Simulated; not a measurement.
Task: Predict a relaxed structure of GaMe2(nPr) (C₅H₁₃Ga), charge 0, singlet, at PBE0-D4/def2-SVP.

Result: 
```xyz
19

C    -2.4521    0.4134    1.4194
C    -1.8422   -1.4922   -1.3455
C     0.4906    0.8000   -0.3184
C     1.6410   -0.0710    0.1985
C     3.0144    0.5673    0.0305
Ga   -1.2769   -0.0730   -0.0923
H    -1.8847    0.7986    2.2805
H    -3.0742   -0.4323    1.7506
H    -3.1397    1.2151    1.0980
H    -1.6152   -2.4765   -0.8996
H    -1.3199   -1.4394   -2.3125
H    -2.9284   -1.4676   -1.5253
H     0.4980    1.7721    0.2050
H     0.6514    1.0189   -1.3895
H     1.6349   -1.0480   -0.3188
H     1.4865   -0.3048    1.2682
H     3.0716    1.5275    0.5686
H     3.8187   -0.0811    0.4140
H     3.2263    0.7731   -1.0314
```
 This is one stationary point.

Timing: a run of the PBE0-D4/def2-SVP relaxation behind this (19 atoms in its input) took 13 s of wall time on 4 threads of Arm Neoverse V2. The host was shared, so the time is rough. The program was a development build.
